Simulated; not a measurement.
`F[SiH](F)[SiH2]Cl` → `F[SiH2]F` + `[SiH]Cl` at 500 K and 1 bar (silylene formation by 1,1-elimination).

Isolated molecules relaxed with PBE0-D4/def2-TZVP; ΔE leaves out vibrations. CCSD(T)/CBS is the MP2 limit (def2-TZVPP, def2-QZVPP) plus CCSD(T) − MP2 in def2-TZVPP, frozen cores. This one scheme is used for every species. One conformer a species, not always the lowest.

| species | CCSD(T)/CBS energy (Eh) | H − E (kJ/mol) | S (J/(mol·K)) |
| --- | --- | --- | --- |
| `F[SiH](F)[SiH2]Cl` | -1239.50061 | 134.9 | 429.1 |
| `F[SiH2]F` | -489.99391 | 85.2 | 295.3 |
| `[SiH]Cl` | -749.43948 | 39.6 | 274.0 |

H − E and S are ideal-gas, rigid-rotor, harmonic terms from PBE0-D4/def2-TZVP, for one conformer and one mirror image of each species. 1 Eh = 2625.50 kJ/mol, R = 8.31446 J/(mol·K).

Problem. By hand: ΔE, ΔH, ΔS and ΔG.

Solution. ΔE = (-489.99391) + (-749.43948) − (-1239.50061) = 0.06722 Eh = 176.5 kJ/mol. Δ(H − E) = 85.2 + 39.6 − 134.9 = -10.1, so ΔH = 166.4 kJ/mol. ΔS = 295.3 + 274.0 − 429.1 = 140.2 J/(mol·K). ΔG = 166.4 − 500 × (140.2)/1000 = 96.3 kJ/mol.

Problem. By hand: the equilibrium constant, and the temperature at which ΔG would vanish if ΔH and ΔS stayed fixed.

Solution. log₁₀ K = −ΔG/(RT ln 10) = -10.1. ΔG = 0 at ΔH/ΔS = 1187 K.

The number of gas molecules changes by +1, which sets the sign of ΔS. A doubt of 5 kJ/mol in ΔE shifts log₁₀ K by 0.5 here. Other conformers and mirror images would add mixing entropy, several J/(mol·K) or more a flexible species. Modes under 60 cm⁻¹, often nearly free rotors, make the harmonic entropy too high. These are equilibria of isolated gas molecules and say nothing of rates. Largest T1 diagnostic: 0.013 (customary marks: 0.02 for closed shells, 0.045 for open ones).

Wall-clock times of runs on species here (3 to 8 atoms): PBE0-D4/def2-TZVPP single point (3 runs), 0.6 to 2.8 s each on 2 to 4 threads; PBE0-D4/def2-TZVP relaxation (3 runs), 2.6 to 20 s each on 2 to 4 threads; PBE0-D4/def2-TZVP vibrational analysis (3 runs), 4.1 to 93 s each on 2 to 4 threads; MP2/def2-QZVPP single point, 14 s on 4 threads. They ran on Arm Neoverse V1 or Arm Neoverse V2 (where recorded). Some hosts were shared, and the program was a development build.
